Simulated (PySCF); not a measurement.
Ground-state electric properties of a mixed set of molecules.

All values: CAM-B3LYP/def2-SVPD (PySCF) at PBE0-D3(BJ)/def2-SVP geometries, gas phase, one conformer each. Core orbitals are frozen in the response; Δα² is half the sum of the squared differences of the principal polarisabilities.

(1) Rank by polarisability anisotropy Δα, highest first.
A. `[CH3:1]/[CH:2]=[CH:3]\[CH:4]=[CH:5]/[S:6][SiH3:7]` with C2–C3–C4–C5 180°, C4–C5–S6–Si7 180°
B. Cu(hfac)(C2H4) (`FC(F)(F)C1=CC(=[O]->[Cu]2(<-[CH2]=[CH2]->2)[O]1)C(F)(F)F`)
C. `[SiH3:1][S:2][C@:3]12[CH2:4][C@H:5]([CH2:6]1)[CH2:7]2` with Si1–S2–C3–C4 -179°
D. `[CH3:1]/[CH:2]=[CH:3]/[CH:4]=[CH:5]/[S:6][SiH3:7]` with C2–C3–C4–C5 179°, C4–C5–S6–Si7 -2°
E. `C(F)(F)(F)C#CC#C`

(2) Rank by HOMO–LUMO gap, highest first.
A. `[SiH3]SC12CC(C1)C2`
B. `FC(F)(F)C1=CC(=[O]->[Cu]2(<-[CH2]=[CH2]->2)[O]1)C(F)(F)F`
C. `C/C=C\C=C/S[SiH3]`
D. `C#CC#CC(F)(F)F`

## Answers

(1) A (16.68 Å³), D (13.93 Å³), E (10.60 Å³), B (8.00 Å³), C (4.35 Å³).

(2) A (9.13 eV), D (8.98 eV), B (7.49 eV), C (7.27 eV).

All values together:

| SMILES | formula | μ (D) | HOMO (eV) | LUMO (eV) | α (Å³) | Δα (Å³) | electrons | α per electron (Å³) | ΔSCF removal energy (eV) |
| --- | --- | --- | --- | --- | --- | --- | --- | --- | --- |
| C/C=C\C=C/S[SiH3] | C5H10SSi | 1.17 | -7.18 | 0.10 | 18.52 | 16.68 | 70 | 0.265 | 7.76 |
| FC(F)(F)C1=CC(=[O]->[Cu]2(<-[CH2]=[CH2]->2)[O]1)C(F)(F)F | C7H5CuF6O2 | 4.16 | -8.80 | -1.31 | 17.40 | 8.00 | 146 | 0.119 | – |
| C#CC#CC(F)(F)F | C5HF3 | 2.95 | -9.62 | -0.63 | 9.63 | 10.60 | 58 | 0.166 | – |
| C/C=C/C=C/S[SiH3] | C5H10SSi | 1.53 | -7.14 | 0.23 | 18.34 | 13.93 | 70 | 0.262 | 7.73 |
| [SiH3]SC12CC(C1)C2 | C5H10SSi | 1.73 | -8.17 | 0.96 | 15.28 | 4.35 | 70 | 0.218 | 8.86 |

Conformers: `[CH3:1]/[CH:2]=[CH:3]\[CH:4]=[CH:5]/[S:6][SiH3:7]` with C2–C3–C4–C5 180°, C4–C5–S6–Si7 180°; `FC(F)(F)C1=CC(=[O]->[Cu]2(<-[CH2]=[CH2]->2)[O]1)C(F)(F)F` (singlet state); `[CH3:1]/[CH:2]=[CH:3]/[CH:4]=[CH:5]/[S:6][SiH3:7]` with C2–C3–C4–C5 179°, C4–C5–S6–Si7 -2°; `[SiH3:1][S:2][C@:3]12[CH2:4][C@H:5]([CH2:6]1)[CH2:7]2` with Si1–S2–C3–C4 -179°.

A dash marks a removal energy that wasn't run or isn't settled.

Timing: 5 timed runs behind this (TDDFT CAM-B3LYP/def2-SVPD; inputs of 9 to 21 atoms) took 84 s to 3.4 min of wall time each (median 1.8 min), on 1 to 2 threads of various Arm Neoverse and Intel Xeon processors. The hosts were shared with other jobs.
